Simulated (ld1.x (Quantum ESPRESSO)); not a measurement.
aluminium (Al): RRKJ pseudisation with LDA (PZ), scalar-relativistic reference atom.

ld1.x (Quantum ESPRESSO) 7.5 was run on this input:

```
&input
   title='Al', zed=13., rel=1, dft='PZ', iswitch=3,
   config='[Ne] 3s2 3p1 3d-2',
   nld=3, rlderiv=3.20, eminld=-3.0, emaxld=5.0, deld=0.02
 /
 &inputp
   pseudotype=2, tm=.false., lloc=-2, rcloc=1.65,
   nlcc=.false.,
   file_pseudopw='Al.UPF', file_wfcaegen='ae.wfc', file_wfcncgen='nc.wfc', file_beta='beta', file_chi='chi'
 /
3
3S  1  0   2.00   0.00  1.55  1.55  0.0
3P  2  1   1.00   0.00  2.95  2.95  0.0
3D  3  2  -2.00   0.45  2.95  2.95  0.0
 &test
   configts(1)='3s2 3p1'
 /
```

Command:

```bash
ld1.x < Al.in > Al.out
```

Output (shortened: banner, matrices, multipoles, cross overlaps and the repeated all-electron block are left out):

```
[... start of the log left out ...]
     Etot =    -483.527466 Ry,    -241.763733 Ha,   -6578.726321 eV

     Ekin =     483.888145 Ry,     241.944073 Ha,    6583.633613 eV
     Encl =   -1158.185239 Ry,    -579.092619 Ha,  -15757.912938 eV
     Eh   =     225.717896 Ry,     112.858948 Ha,    3071.048423 eV
     Exc  =     -34.948269 Ry,     -17.474134 Ha,    -475.495419 eV

     normalization and overlap integrals

     s(1S/1S) =  1.000000  <r> =   0.1206  <r2> =    0.0196  r(max) =   0.0789
     s(2S/2S) =  1.000000  <r> =   0.6291  <r2> =    0.4751  r(max) =   0.4954
     s(2P/2P) =  1.000000  <r> =   0.6047  <r2> =    0.4656  r(max) =   0.4264
     s(3S/3S) =  1.000000  <r> =   2.5337  <r2> =    7.5170  r(max) =   2.0597
     s(3P/3P) =  1.000000  <r> =   3.4387  <r2> =   14.2581  r(max) =   2.6447

     ------------------------ End of All-electron run ------------------------

     --------------------- Generating NC pseudopotential ---------------------

      Generating local potential from pseudized AE potential:
      Matching radius rcloc =   1.6500
      Enforcing V''(0)=0 (lloc=-2)

      Local pseudo, rcloc= 1.665 Estimated cut-off energy=    11.07 Ry
     Message from routine compute phi:
     negative determinant

      ld=   0.656824 f2ae -0.989308 faenor  0.139947
           0        1136        1135   100.48923853765868

 %%%%%%%%%%%%%%%%%%%%%%%%%%%%%%%%%%%%%%%%%%%%%%%%%%%%%%%%%%%%%%%%%%%%%%%%%%%%%%
     Error in routine compute_chi (1):
     n is too large
 %%%%%%%%%%%%%%%%%%%%%%%%%%%%%%%%%%%%%%%%%%%%%%%%%%%%%%%%%%%%%%%%%%%%%%%%%%%%%%

     stopping ...
```

The run stopped because the Bessel-function wave could not be built (negative determinant in compute_phi), and the routine for χ then failed on it.

The run took about 0.62 s on one core of a shared server CPU.
